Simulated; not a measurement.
Species: the radon ion Rn3+. Configuration: [Hg] 6p3.

All-electron calculation, scalar-relativistic Kohn-Sham, LDA (Slater exchange, Perdew-Wang correlation), spin-polarised, spherical densities, point nucleus; open shells are filled with parallel spins first (spin-orbit coupling, left out, can overturn this in heavy ions). Program: a radial shooting solver on a logarithmic mesh with Libxc functionals.

Energy parts (hartree):
total: -23542.1238
kinetic: 27012.3055
electron-nucleus: -59002.2656
Hartree: 8854.2572
exchange-correlation: -406.4210

Orbitals (lengths in bohr, moments of r in powers of bohr):
orbital  occ.  eigenvalue (hartree)      <r>
1s up       1             -3623.822  0.01504
1s down     1             -3623.819  0.01504
2s up       1             -660.8795  0.06325
2s down     1             -660.8778  0.06325
2p up       3             -560.5542  0.05801
2p down     3             -560.5518  0.05801
3s up       1             -162.9446   0.1632
3s down     1             -162.9425   0.1632
3p up       3             -134.5926   0.1660
3p down     3             -134.5903   0.1660
3d up       5             -107.4480   0.1506
3d down     5             -107.4460   0.1506
4s up       1             -39.69930   0.3568
4s down     1             -39.69607   0.3568
4p up       3             -30.41838   0.3819
4p down     3             -30.41489   0.3819
4d up       5             -20.23891   0.3990
4d down     5             -20.23510   0.3989
4f up       7              -9.13578   0.4072
4f down     7              -9.13169   0.4071
5s up       1              -8.57363   0.7678
5s down     1              -8.56497   0.7677
5p up       3              -5.85275   0.8700
5p down     3              -5.84277   0.8690
5d up       5              -2.85475    1.073
5d down     5              -2.83534    1.066
6s up       1              -1.91497    1.776
6s down     1              -1.84465    1.764
6p up       3              -1.31379    2.151
6p down     0              -1.23483    2.161

The highest occupied level is 6p up at -35.750 eV. For comparison, the ionisation energy in NIST's Atomic Spectra Database is 37 eV (theoretical). In exact Kohn-Sham theory the highest level is minus the ionisation energy, but local and semilocal functionals leave it too shallow, through self-interaction and a potential that decays too fast; potentials with the right tail come closer. Summed over all electrons, <r^2> = 48.39 bohr^2, which gives a Langevin (diamagnetic) susceptibility term of -38.3 x 10^-6 cm^3/mol. The density falls to 0.001 e/bohr^3 at r = 3.76 bohr.

The run behind this took 0.24 s of wall time on one thread (processor not recorded).
